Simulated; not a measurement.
Reactions of `C=C[Si](N)(F)OC`.

Calculated with an electronic-structure code (gas phase, PBE0-D4/def2-TZVP geometries, no zero-point term in ΔE). CCSD(T)/CBS is the MP2 limit (def2-TZVPP, def2-QZVPP) plus CCSD(T) − MP2 in def2-TZVPP, frozen cores. This one scheme is used for every species. One conformer a species, not always the lowest.

```
                                                                  reaction  CCSD(T)/CBS(def2) (kcal/mol)
               `C=C[Si](N)(F)OC` + `CC(N)S` → `CSC(C)N` + `C=C[Si](N)(O)F`                         -15.4
               `C=C[Si](N)(F)OC` + `FC1BN1` → `CN1BC1F` + `C=C[Si](N)(O)F`                         -10.8
   `C=C[Si](N)(F)OC` + `[OH][AlH][OH]` → `C=C[O][AlH][OH]` + `CO[SiH](N)F`                             ?
`C=C[Si](N)(F)OC` + `[SiH3][SiH2]Cl` → `C=C[SiH2][SiH2]Cl` + `CO[SiH](N)F`                           2.1
```

Fill in the missing values. (An estimate is asked.)

The program gave: `C=C[Si](N)(F)OC` + `[OH][AlH][OH]` → `C=C[O][AlH][OH]` + `CO[SiH](N)F`: +17.5 kcal/mol.

Largest T1 diagnostic: 0.014, for `FC1BN1`.

Wall-clock times of runs on species here: PBE0-D4/def2-TZVP vibrational analysis (8 runs), 11 s to 9.2 min each. They ran on 2 to 4 threads of various AMD EPYC, Arm Neoverse and Intel Xeon processors (where recorded). Some shared hosts; development build.
